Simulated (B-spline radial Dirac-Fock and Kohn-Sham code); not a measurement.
These are calculated numbers from a radial finite-basis atomic code; the model is relativistic Hartree-Fock (Dirac-Fock) wave functions, averaged over the configuration.

**Question.** This computed X-ray form factor belongs to an atom or ion in its tabulated ground configuration. Which?

```tsv
sin θ/λ (Å⁻¹)	f₀
0.05	71.857
0.15	70.731
0.5	60.055
0.8	48.099
0.9	44.472
2	21.276
2.5	16.592
3.5	12.222
6	6.221
```

**Answer.** Lr³¹⁺, with 72 electrons in [Xe] 4f14 5d4. f₀ tends to the number of electrons as s goes to zero, which the first rows give only roughly, and the rate of fall reflects the nuclear charge, 103.

**Question.** This computed X-ray form factor belongs to an atom or ion in its tabulated ground configuration. Which?

| sin θ/λ (Å⁻¹) | f₀ |
| --- | --- |
| 0.1 | 57.602 |
| 0.13 | 57.329 |
| 0.15 | 57.109 |
| 0.29 | 54.774 |
| 0.53 | 48.227 |
| 0.66 | 43.918 |
| 0.81 | 38.807 |
| 1.51 | 21.210 |
| 2.8 | 12.093 |

**Answer.** Rn²⁸⁺, with 58 electrons in [Kr] 4d10 4f12. f₀ tends to the number of electrons as s goes to zero, which the first rows give only roughly, and the rate of fall reflects the nuclear charge, 86.

**Question.** This computed X-ray form factor belongs to an atom or ion in its tabulated ground configuration. Which?

```
sin θ/λ (Å⁻¹)     f₀
          0.1  5.999
         0.15  5.997
         0.25  5.991
          0.6  5.951
          0.9  5.891
            1  5.866
          1.4  5.742
          1.6  5.666
            5  3.697
```

**Answer.** Bi⁷⁷⁺, with 6 electrons in [He] 2s2 2p2. f₀ tends to the number of electrons as s goes to zero, which the first rows give only roughly, and the rate of fall reflects the nuclear charge, 83.

**Question.** This computed X-ray form factor belongs to an atom or ion in its tabulated ground configuration. Which?

```csv
sin θ/λ (Å⁻¹),f₀
0.25,35.069
0.4,27.831
0.45,25.913
0.7,19.661
1,15.303
1.4,10.620
2.5,5.352
3.5,3.864
6,1.635
```

**Answer.** Ag³⁺, with 44 electrons in [Kr] 4d8. f₀ tends to the number of electrons as s goes to zero, which the first rows give only roughly, and the rate of fall reflects the nuclear charge, 47.

**Question.** This computed X-ray form factor belongs to an atom or ion in its tabulated ground configuration. Which?

| sin θ/λ (Å⁻¹) | f₀ |
| --- | --- |
| 0.05 | 38.882 |
| 0.2 | 37.189 |
| 0.25 | 36.241 |
| 0.3 | 35.146 |
| 0.4 | 32.644 |
| 0.5 | 29.942 |
| 1.1 | 17.750 |
| 1.4 | 14.547 |
| 5 | 3.370 |

**Answer.** Ce¹⁹⁺, with 39 electrons in [Kr] 4d3. f₀ tends to the number of electrons as s goes to zero, which the first rows give only roughly, and the rate of fall reflects the nuclear charge, 58.
